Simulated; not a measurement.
Polarisabilities and homonuclear dispersion coefficients (atomic units). Method: scalar-relativistic Kohn-Sham, LB94 model potential, spin-polarised, spherical densities, finite nucleus; Fermi nuclear charge, rms radius of each element as measured or else 0.836 A^(1/3) + 0.57 fm; computed with a radial shooting solver on a logarithmic mesh with Libxc functionals. Response by self-consistent Sternheimer equations with the Hartree and adiabatic LDA kernel, the relativistic mass of each level held fixed and spin-orbit coupling left out. "Uncoupled" leaves out the induced potential. Quadrupole and octupole values are given only where no p, d or f shell is open.

| species | configuration | alpha1 (bohr^3) | alpha1, uncoupled | alpha2 (bohr^5) | alpha3 (bohr^7) | C6 | C8 | recommended alpha1 |
|---|---|---|---|---|---|---|---|---|
| Ne | [Ne] | 2.594 | 2.986 | 7.248 | 40.87 | 6.110 | 85.23 | 2.6611 +/- 3e-05 |
| Mg2+ | [Ne] | 0.4977 | 0.5650 | 0.5719 | 1.158 | 0.6003 | 3.538 | - |
| Al3+ | [Ne] | 0.2786 | 0.3139 | 0.2357 | 0.3388 | 0.2601 | 1.135 | - |
| Si4+ | [Ne] | 0.1699 | 0.1901 | 0.1108 | 0.1195 | 0.1267 | 0.4275 | - |
| P5+ | [Ne] | 0.1102 | 0.1224 | 0.05719 | 0.04813 | 0.06727 | 0.1811 | - |
| S6+ | [Ne] | 0.07483 | 0.08267 | 0.03171 | 0.02144 | 0.03815 | 0.08398 | - |
| Cl7+ | [Ne] | 0.05275 | 0.05796 | 0.01861 | 0.01034 | 0.02281 | 0.04185 | - |
| Ar8+ | [Ne] | 0.03831 | 0.04189 | 0.01143 | 0.005314 | 0.01424 | 0.02211 | - |

Recommended values: Schwerdtfeger and Nagle, table of static dipole polarisabilities (2023 update), measured or computed.

Timing: 8 timed runs behind this took 0.62 to 0.72 s of wall time each (median 0.68 s), on one thread (processor not recorded).
